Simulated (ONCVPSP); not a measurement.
Pseudopotentials across the periodic table

Generated with ld1.x 7.5 (TM, RRKJ, ultrasoft, PAW), atompaw 4.2 or ONCVPSP 4.0.1. The cutoff is in Ry: for ld1.x and atompaw files where the sum of valence levels is converged to 10 mRy in a Bessel basis, for ONCV files where the hardest occupied wave has 1 mHa per electron of residual kinetic energy. The error is the largest all-electron minus pseudo excitation energy over each file’s own four to seven test configurations (ionisations up to +4, promotions, holes and added fractions of an electron), all of which were solved. The labels leave out finer settings (local radius, basis sizes, second energies), which also bear on the numbers. Spin-polarised tests are not counted. The rows are a selection from randomly drawn settings: files with unsolved tests, undetermined cutoffs or missed reference levels are left out.

A true bound ghost makes a file unfit for plane-wave use even where its test errors are small: the radial tests pick states by their node count and pass the ghost by.

```tsv
element	potential	cutoff (Ry)	largest error (meV)	bound ghosts
Ar	ONCV, PBE, scalar-relativistic, rc 0.55/0.55 (sp), local smoothed, core correction yes, reference 2s2 2p6 3s2 3p6, qcut 21.4/31.9, projectors 2/2	664	+10	none
Sc	ONCV, LDA (Perdew-Zunger), fully relativistic, rc 2.00/1.30/2.05 (spd), local smoothed, core correction no, reference 3s2 3p6 3d1 4s2, qcut 7.3/8.9/7.4, projectors 2/2/2	42	+112	none
Zr	ONCV, PBE, fully relativistic, rc 1.60/2.20/1.90 (spd), local smoothed, core correction yes, reference 4s2 4p6 4d2 5s2, qcut 6.8/6.4/6, projectors 2/2/3	38	+5.7	none
Ta	ONCV, PW91, scalar-relativistic, rc 1.75/1.80/2.25 (spd), local smoothed, core correction yes, reference 5s2 5p6 5d4 6s1, qcut 8.8/9.5/6.5, projectors 2/2/2	50	+3.3	none
Os	ONCV, PBE, scalar-relativistic, rc 1.60/1.95/2.20/1.00 (spdf), local smoothed, core correction yes, reference 4f13.5 5s2 5p6 5d6.5 6s2, qcut 8.8/7.3/7.1/19.2, projectors 2/2/2/2	300	-84	none
Th	ONCV, LDA (Perdew-Zunger), fully relativistic, rc 2.75/2.00/4.00/3.20 (spdf), local smoothed, core correction yes, reference 6s2 6p6 6d2 7s2, qcut 3.5/3.6/4.5/3.5, projectors 3/3/2/1	82	+648	p3/2
```

(1) Fill in the row for K: ONCV, PBE, fully relativistic, rc 3.35/1.40/3.05 (spd), local smoothed, core correction no, reference 3p6 4s1, qcut 2.2/8.4/3.7, projectors 3/1/2.

## Answers

(1) cutoff 38 Ry, largest error -132 meV, bound ghosts: none.

Cost: 7 timed runs behind this needed 2.2 to 7.7 s of wall time each (median 4.2 s), on one thread (processor not recorded).
